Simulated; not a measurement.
Calculated with an electronic-structure code (gas phase, PBE0-D4/def2-TZVP geometries, no zero-point term in ΔE). CCSD(T)/CBS adds triple-zeta CCSD(T) − MP2 to the extrapolated MP2 energy (def2 sets, frozen cores). Functionals use def2-TZVPP. B3LYP here is the variant with VWN-RPA as its local correlation; programs differ in this. HSE06 is defined as in plane-wave codes. Elements past krypton have def2 core potentials. For Ta outer-core shells are correlated without core-valence functions, which leaves a few kJ/mol of doubt a bond. One conformer a species, not always the lowest.

Consider the substitution at a C–C bond: `BN(C)CC` + `[NH]=[Ta]([F])([F])[F]` → `C[N]=[Ta]([F])([F])[F]` + `BN(C)C`.

| level | ΔE (kJ/mol) | difference from CCSD(T)/CBS |
| --- | --- | --- |
| LDA (SPW92) | 13.3 | -1.7 |
| PBE-D4 | 8.0 | -7.0 |
| revPBE-D4 | 9.1 | -5.9 |
| BLYP-D4 | 5.4 | -9.6 |
| r2SCAN-D4 | 11.6 | -3.4 |
| B3LYP-D4 | 7.3 | -7.7 |
| r2SCANh-D4 | 12.2 | -2.8 |
| r2SCAN0-D4 | 13.1 | -1.9 |
| HSE06-D4 | 9.9 | -5.1 |
| BHLYP-D4 | 9.5 | -5.5 |
| CAM-B3LYP-D4 | 10.9 | -4.1 |
| ωB97X-V | 14.1 | -0.9 |
| ωB97M-V | 16.8 | 1.8 |
| B2PLYP | 6.1 | -8.9 |
| PBE-QIDH | 10.4 | -4.6 |
| PBE | 5.9 | -9.1 |
| BLYP | 0.8 | -14.2 |
| r2SCAN | 11.0 | -4.0 |
| PBE0 | 8.8 | -6.2 |
| B3LYP | 4.2 | -10.8 |
| r2SCAN0 | 12.5 | -2.5 |
| HSE06 | 8.4 | -6.6 |
| BHLYP | 8.0 | -7.0 |
| CAM-B3LYP | 9.3 | -5.7 |
| LC-ωPBE | 13.8 | -1.2 |
| RPA@PBE/def2-TZVPP | 11.6 | -3.4 |
| HF/def2-SVP | 1.6 | -13.4 |
| MP2/def2-SVP | 2.8 | -12.2 |
| CCSD/def2-SVP | 6.3 | -8.7 |
| CCSD(T)/def2-SVP | 6.2 | -8.8 |
| HF/def2-TZVPP | 8.0 | -7.0 |
| MP2/def2-TZVPP | 7.9 | -7.1 |
| SCS-MP2/def2-TZVPP | 6.6 | -8.4 |
| CCSD/def2-TZVPP | 13.0 | -2.0 |
| CCSD(T)/def2-TZVPP | 12.9 | -2.1 |
| HF/def2-QZVPP | 8.3 | -6.7 |
| MP2/def2-QZVPP | 9.2 | -5.8 |
| SCS-MP2/def2-QZVPP | 7.9 | -7.1 |
| HF/CBS(def2) | 8.3 | -6.7 |
| CCSD/CBS(def2) | 15.1 | 0.1 |
| CCSD(T)/CBS | 15.0 | 0 |

(1) What do rigid-rotor, harmonic-oscillator terms from PBE0-D4/def2-TZVP frequencies (298.15 K, 1 bar) make of the CCSD(T)/CBS value? (An estimate is asked.)

Largest T1 diagnostic among the species: 0.019.

Answers

(1) The program gave: ΔZPE = -1.3 kJ/mol, ΔH = +15.7 kJ/mol, ΔS = 13 J/(mol·K), ΔG = +11.8 kJ/mol. Modes under 50 cm⁻¹ make the entropy rough.

At CCSD(T), def2-SVP lies −8.8 kJ/mol from the extrapolated value and def2-TZVPP −2.1 kJ/mol. The D4 term adds +3.2 kJ/mol with B3LYP and +1.7 kJ/mol with PBE0; it sums over pairs of atoms, weighted by their polarisabilities, and B3LYP, whose exchange is more repulsive, gets the larger term. From BLYP to BHLYP (50 % exact exchange), in def2-TZVPP and without D4, ΔE moves by +7.3 kJ/mol.

CCSD(T)/CBS has its own doubt, a few kJ/mol and more with outer-core shells, so smaller differences from it don't rank the levels.

Wall-clock times of runs on species here (6 to 15 atoms): HSE06-D4/def2-TZVPP single point, 3.8 s on 4 threads; PBE0-D4/def2-TZVPP single point (4 runs), 1.7 to 10 s each on 2 to 4 threads; r2SCAN-D4/def2-TZVPP single point (4 runs), 3.6 to 12 s each on 2 to 4 threads; LC-wPBE/def2-TZVPP single point, 9.5 s on 4 threads; wB97M-V/def2-TZVPP single point (4 runs), 7.5 to 30 s each on 2 to 4 threads; CCSD(T)/def2-TZVPP single point (4 runs), 1.9 to 14 min each on 2 to 4 threads. They ran on Arm Neoverse V1 or Intel Xeon at 2.5 GHz (where recorded). Some hosts were shared, and the program was a development build.
